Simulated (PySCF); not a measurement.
C$_{4}$H$_{12}$O$_{4}$Ti, triplet, geometry from GFN2-xTB (such geometries of metal compounds can be far from the true shape) (the multiplicity is a formal guess) (in this run its highest filled SCF level lies above zero, so its values depend strongly on the basis, on diffuse functions most of all). Base run: DF-B3LYP/STO-3G (PySCF).

Input for PySCF:
```python
from pyscf import gto, scf, dft

mol = gto.Mole()
mol.atom = '''
    Ti    0.20428409    0.01719143    0.18943717
    O    -1.57175937    0.20905870    0.43486864
    C    -1.71222896    0.89942815    1.63310933
    H    -0.90505706    1.65838599    1.73697637
    H    -2.68926980    1.40893968    1.65796989
    H    -1.64383368    0.20814387    2.49136806
    O     0.91106053   -0.81005718   -1.30941650
    C     0.09971377   -0.83738829   -2.42374965
    H     0.29934767    0.04691736   -3.05934113
    H     0.32335633   -1.72874078   -3.03387543
    H    -0.97718831   -0.83599539   -2.14945761
    O     0.70581010   -1.19491738    1.45638054
    C     0.46012773   -2.44463085    0.95879222
    H     0.83287232   -2.48166689   -0.09879669
    H     1.01062645   -3.20725035    1.53532784
    H    -0.62041800   -2.68550771    0.94558554
    O     0.77138312    1.73121427    0.00232228
    C     0.09178883    2.38925700   -1.00172632
    H    -0.96831077    2.05667919   -1.04842929
    H     0.12466019    3.47818711   -0.82992120
    H     0.55060104    2.18131338   -1.98681744
'''
mol.basis = 'sto-3g'
mol.spin = 2
mol.verbose = 4
mol.build()

mf = dft.UKS(mol)
mf.xc = 'b3lyp'
mf = mf.density_fit(auxbasis='def2-universal-jkfit')
mf.kernel()
```

The base run was repeated with changes; each row names its change, and settings that it needs were set with it.

```csv
change,basis functions,E (Eh),HOMO (eV),dipole (D),core-seconds (rough)
base,70,-1295.24279,1.55,1.96,40
basis = pcseg-0,…,…,…,…,90
basis = 6-31G,123,-1309.82932,-3.47,2.81,70
basis = 3-21G,123,-1303.39605,-3.07,2.59,70
basis = def2-SV(P),160,-1309.53554,-3.48,2.39,90
basis = 6-31G*,170,-1309.95803,-3.32,2.39,90
basis = def2-SVP,203,-1309.57600,-3.42,2.33,100
basis = pcseg-1,203,-1309.84797,-3.64,2.53,100
basis = 6-31G**,…,…,-3.32,…,100
basis = cc-pVDZ,…,…,…,…,100
```

Question: Complete the blanks.

Answer: 
- basis = pcseg-0, basis functions: 120
- basis = pcseg-0, E (Eh): -1307.08284
- basis = pcseg-0, HOMO (eV): -3.60
- basis = pcseg-0, dipole (D): 2.70
- basis = 6-31G**, basis functions: 206
- basis = 6-31G**, E (Eh): -1309.97436
- basis = 6-31G**, dipole (D): 2.38
- basis = cc-pVDZ, basis functions: 215
- basis = cc-pVDZ, E (Eh): -1310.07510
- basis = cc-pVDZ, HOMO (eV): -3.53
- basis = cc-pVDZ, dipole (D): 2.45

Totals compare only among sets that treat the same electrons; sets with core potentials leave the core out.

Open shells are given as the SCF converged; they aren't shown to be the lowest states, and a large step between rows can be another state.
